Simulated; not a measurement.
Reactions of GeH₈N₂Si, SMILES `N[SiH](N)[GeH3]`.

Gas-phase electronic energies from the program, PBE0-D4/def2-TZVP geometries. CCSD(T)/CBS adds triple-zeta CCSD(T) − MP2 to the extrapolated MP2 energy (def2 sets, frozen cores). This one scheme is used for every species. DFT in def2-TZVPP. For Br, Ga, Ge outer-core shells are correlated without core-valence functions, which leaves a few kJ/mol of doubt a bond. Scalar relativity is left out up to krypton. Each species was taken in one conformer, which may not be the lowest.

```
                                                                         reaction  CCSD(T)/CBS(def2) (kJ/mol)
        `N[SiH](N)[GeH3]` + `NC[SiH](Cl)Cl` → `Cl[SiH](Cl)[GeH3]` + `NC[SiH](N)N`                           7
              `N[SiH](N)[GeH3]` + `CC(C)=CF` → `C[SiH](N)N` + `C/[C]([GeH3])=C\F`                         -18
                  `N[SiH](N)[GeH3]` + `B[SiH2]N` → `N[SiH](N)N` + `B[SiH2][GeH3]`                         -48
`N[SiH](N)[GeH3]` + `[F][Ga]([Cl])[Br]` → `N[SiH](N)[Ga]([F])[Cl]` + `[GeH3][Br]`                          15
             `N[SiH](N)[GeH3]` + `O[SiH](O)F` → `O[SiH](F)[O][GeH3]` + `N[SiH2]N`                           ?
```

Fill in the missing values. (Best estimate.)

The calculation gave: `N[SiH](N)[GeH3]` + `O[SiH](O)F` → `O[SiH](F)[O][GeH3]` + `N[SiH2]N`: -28.2 kJ/mol.

Largest T1 diagnostic: 0.013, for `B[SiH2][GeH3]`.

Wall-clock times of runs on species here: PBE0-D4/def2-TZVP vibrational analysis (12 runs), 21 s to 3.5 min each. They ran on 2 to 4 threads of various AMD EPYC, Arm Neoverse and Intel Xeon processors (where recorded), plus one NVIDIA H100 GPU for one of the runs. Some shared hosts and GPUs; development build.
